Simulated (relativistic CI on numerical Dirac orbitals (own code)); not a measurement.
Electric-dipole transitions in At⁺

Computed by Dirac-Coulomb-Breit CI, orbitals from a KLI potential per configuration, QED by a radiative potential, valence Slater integrals scaled by 0.85, P86 correlation energy added to each configuration (own radial code, finite nucleus).

Configuration list (outside the closed core [Xe] 4f14 5d10): 6s2 6p4, 6s2 6p3 6d, 6s 6p5, 6s2 6p3 7s, 6s2 6p3 7p, 6s2 6p3 8s, 6p6, 6s2 6p3 7d, 6s2 6p3 8p, 6s2 6p3 9s, 6s2 6p3 5f, 6s2 6p3 6f, 6s 6p4 6d, 6s2 6p3 8d, 6s2 6p3 5g, 6s2 6p3 9p, 6s2 6p3 7f, 6s2 6p2 6d2, 6s2 6p 6d3, 6s2 6p 6d2 7s, 6s2 6p 6d2 7p, 6s2 6p 6d2 8s, 6s2 6p 6d2 7d, 6s2 6p2 5f2, 6s2 6p 5f2 6d, 6s2 6p 5f2 7s, 6s2 6p 5f2 7p, 6s2 6p 5f2 8s, 6s2 6p 5f2 7d. Double excitations out of closed p, d and f shells are left out; levels of such configurations are missing from the list, as are those of other unlisted configurations, and high levels can miss mixing partners. These lack a partner that the ground configuration has and come out too high: 6s2 6p3 8p, 6s2 6p3 9s, 6s2 6p3 5f, 6s2 6p3 6f, 6s 6p4 6d.

```csv
λ vac (Å),Lower,Upper,A (s⁻¹),log gf,S velocity/length
715.71,6s2 6p4 3P_2 [1],6s2 6p3 7d 3G°_3 [143],2.15e+09,0.06,0.68
718.62,6s2 6p4 3P_2 [1],6s2 6p3 7d 3F°_2 [141],2.58e+09,0.00,0.73
746.35,6s2 6p4 3P_2 [1],6s 6p5 3P°_2 [129],3.04e+09,0.10,0.86
756.94,6s2 6p4 3P_2 [1],6s2 6p3 6d 3D°_1 [118],3.90e+09,0.00,0.76
768.82,6s2 6p4 3P_2 [1],6s2 6p3 8d 3D°_3 [109],3.44e+09,0.33,0.68
786.19,6s2 6p4 3P_0 [2],6s2 6p3 6d 1P°_1 [134],4.32e+09,0.08,0.82
799.75,6s2 6p4 3P_2 [1],6s2 6p3 6d 3D°_2 [82],1.67e+09,-0.10,0.82
825.12,6s2 6p4 3P_2 [1],6s2 6p3 6d 1D°_2 [74],1.42e+09,-0.14,0.81
826.13,6s2 6p4 3P_2 [1],6s2 6p3 6d 3D°_3 [73],5.45e+09,0.59,0.77
847.01,6s2 6p4 3P_1 [3],6s2 6p3 7d 3D°_2 [156],1.97e+09,0.03,0.59
909.44,6s2 6p4 3P_1 [3],6s 6p5 3P°_2 [129],1.61e+09,0.00,0.88
962.69,6s2 6p4 1D_2 [4],6s 6p5 3P°_2 [129],1.63e+09,0.05,0.79
967.60,6s2 6p4 3P_2 [1],6s2 6p3 7s 3D°_3 [24],7.10e+08,-0.16,0.66
1035.6,6s2 6p4 1D_2 [4],6s2 6p3 6d 3F°_3 [85],2.19e+09,0.39,0.93
1050.0,6s2 6p4 3P_1 [3],6s2 6p3 6d 3D°_2 [68],1.13e+09,-0.03,0.88
1062.9,6s2 6p4 1D_2 [4],6s2 6p3 6d 1F°_3 [77],1.17e+09,0.14,0.92
1072.9,6s2 6p4 3P_2 [1],6s2 6p3 6d 3D°_3 [16],2.57e+09,0.49,0.91
1121.7,6s2 6p4 1D_2 [4],6s2 6p3 6d 3D°_2 [68],1.04e+09,-0.01,0.82
1161.4,6s2 6p4 3P_2 [1],6s2 6p3 6d 3D°_2 [13],8.63e+08,-0.06,0.85
1183.0,6s2 6p4 3P_0 [2],6s2 6p3 6d 3D°_1 [17],1.43e+09,-0.05,0.83
1321.9,6s2 6p4 3P_2 [1],6s2 6p3 7s 3S°_1 [7],1.24e+09,-0.01,0.56
1363.3,6s2 6p4 3P_2 [1],6s2 6p3 7s 5S°_2 [6],5.10e+08,-0.15,0.57
4690.5,6s2 6p3 7s 3D°_3 [24],6s2 6p3 7p 3F_4 [79],1.45e+08,0.63,0.88
4701.1,6s2 6p3 7s 5S°_2 [21],6s2 6p3 7p 5P_3 [62],1.27e+08,0.47,0.87
4758.0,6s2 6p3 7s 5S°_2 [6],6s2 6p3 7p 5P_3 [18],1.53e+08,0.56,0.87
4860.3,6s2 6p3 7p 5P_3 [18],6s2 6p3 7d 5D°_4 [46],1.02e+08,0.51,0.95
4864.5,6s2 6p3 7s 3S°_1 [7],6s2 6p3 7p 3P_2 [20],9.96e+07,0.25,0.76
5224.2,6s2 6p3 7s 3S°_1 [7],6s2 6p3 7p 3P_1 [19],9.87e+07,0.08,0.83
5662.2,6s2 6p3 7s 5S°_2 [6],6s2 6p3 7p 5P_2 [15],7.03e+07,0.23,0.85
7864.8,6s2 6p3 7d 5D°_4 [46],6s2 6p3 6f 5F_5 [94],4.63e+07,0.67,0.73
```

Terms are leading LS components. Brackets give the number of a level in order of energy, since labels repeat. The list gives strong lines, with weight on those to low levels, among the lowest 162 of 3596 levels, so that lines to higher ones, which can be the strongest, are missing, and without lines across small gaps between configurations, and without 48 lines that miss the measured interval by over 3.5 %, start from a term whose rates miss tabulated ones by over 60 %, have gauges far apart or, lacking measured levels, span too small a gap for the errors found; lines with a level outside our table were not tested and can miss by more. Levels whose partners in the same complex of configurations lie outside the list can be far off, and so can their lines. Rates are taken at the computed energies, electric ones in the length gauge. A velocity-to-length ratio far from 1 marks an uncertain rate.

For a near-neutral ion this model can misplace configurations by up to about 10,000 cm⁻¹ (more where the count of f electrons changes) and terms by 10 to 25 % of their spread. Rates follow the energies as ν³ (E1, M1) or ν⁵ (E2), so they and the lifetimes can be off by large factors. The fine structure of a lone outer electron comes out too small, for d and f at times inverted, and misplaced configurations move strength between like terms.

LS names give the leading component of a level, which can be under half, so a name can repeat, a term be missing and a line seem to break the LS rules.

Cost: the run behind this took 6.1 s on one thread of Arm Neoverse V1. The host was shared with other jobs.
